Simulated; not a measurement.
Program: an electronic-structure code.

Input:

```yaml
crystal:
  periodic: [false, false, false]
  atoms:
    - { symbol: O, position_ang: [-0.293228, 2.000427, -0.979679] }
    - { symbol: Si, position_ang: [0.518978, 0.633342, -0.59158] }
    - { symbol: O, position_ang: [-0.310355, -0.819615, -0.870827] }
    - { symbol: Si, position_ang: [-0.215727, -1.212942, 0.775149] }
    - { symbol: O, position_ang: [0.5786, 0.256792, 1.061151] }
    - { symbol: H, position_ang: [-1.184301, 2.120318, -0.637062] }
    - { symbol: H, position_ang: [1.827985, 0.745338, -1.256157] }
    - { symbol: H, position_ang: [0.618912, -2.408701, 1.057298] }
    - { symbol: H, position_ang: [-1.540866, -1.314959, 1.441727] }
basis:
  gaussian: { orbitals: def2-SVP }
hamiltonian:
  xc: pbe0
  dispersion: d4
neb:
  order_check: false
  images: 8
  f_tol: 0.05
  max_iterations: 8
  climbing: false
  final_atoms:
    - { symbol: O, position_ang: [-0.48433689, 2.9982938, -0.16277708] }
    - { symbol: Si, position_ang: [0.67184147, 1.94810965, 0.40103249] }
    - { symbol: O, position_ang: [0.31556908, -1.92688201, -1.05965008] }
    - { symbol: Si, position_ang: [-0.00960307, -1.16232711, 0.37077058] }
    - { symbol: O, position_ang: [-0.11960529, 0.48543321, 0.164247] }
    - { symbol: H, position_ang: [-1.30629374, 2.60103574, -0.48243858] }
    - { symbol: H, position_ang: [1.20377937, -1.83848258, -1.41668189] }
    - { symbol: H, position_ang: [1.05963467, -1.43569709, 1.3776867] }
    - { symbol: H, position_ang: [-1.33098761, -1.6694836, 0.80783086] }
  initial_path: idpp
  optimiser: bfgs
```

Launched with:

```bash
$ dft run input.yaml --threads 2 --pin off --max-ram 3072MiB --backend cpu --events-out ev --progress --plain --runs-dir out
```

What does the program answer?

The input was rejected before any iteration.

```
Error: YAML parse error: error: line 35 column 14: unknown variant `bfgs`, expected one of quadratic_models, fire, lbfgs
  --> <input>:35:14
   |
33 |     - { symbol: H, position_ang: [-1.33098761, -1.6694836, 0.80783086] }
34 |   initial_path: idpp
35 |   optimiser: bfgs
   |              ^ unknown variant `bfgs`, expected one of quadratic_models, fire, lbfgs
```

The PBE0-D4/def2-SVP path search behind this (9 atoms in its input) lasted 0.03 s of wall time on 2 threads of Intel Xeon 6975P-C (Granite Rapids). The host was shared with other jobs. The program was a development build.
